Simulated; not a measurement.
Reaction (formal exchange of groups at a B–C bond): `BCB(C)C` + `CNCN` → `CNB(C)C` + `BCCN`

Calculated with an electronic-structure code (gas phase, PBE0-D4/def2-TZVP geometries, no zero-point term in ΔE). CCSD(T)/CBS is the MP2 limit (def2-TZVPP, def2-QZVPP) plus CCSD(T) − MP2 in def2-TZVPP, frozen cores. Functionals use def2-TZVPP. B3LYP here is the variant with VWN-RPA as its local correlation; programs differ in this. Each species was taken in one conformer, which may not be the lowest.

Question: Is it downhill or uphill in electronic energy at CCSD(T)/CBS, and by how much? (An estimate is asked.)

Answer: The calculation gave: Downhill: ΔE = -119.2 kJ/mol.

Question: What do these levels give: PBE-D4, r2SCAN-D4, PBE0-D4, B3LYP-D4, B2PLYP, r2SCAN, PBE0, B3LYP, SCS-MP2/def2-TZVPP, CCSD/def2-TZVPP, CCSD(T)/def2-TZVPP, MP2/CBS(def2)? (An estimate is asked.)

Answer: The calculation gave: PBE-D4 -113.3, r2SCAN-D4 -113.5, PBE0-D4 -115.3, B3LYP-D4 -118.5, B2PLYP -120.8, r2SCAN -113.8, PBE0 -116.8, B3LYP -121.2, SCS-MP2/def2-TZVPP -120.2, CCSD/def2-TZVPP -119.7, CCSD(T)/def2-TZVPP -118.9, MP2/CBS(def2) -119.3 kJ/mol.

Largest T1 diagnostic among the species: 0.011.

Wall-clock times of runs on species here (12 to 15 atoms): PBE-D4/def2-TZVPP single point (4 runs), 3 to 3.9 s each; CCSD(T)/def2-TZVPP single point (4 runs), 7.2 to 15 min each. They ran on 2 to 4 threads of Arm Neoverse V1 or Arm Neoverse V2. The hosts were shared, and the program was a development build.
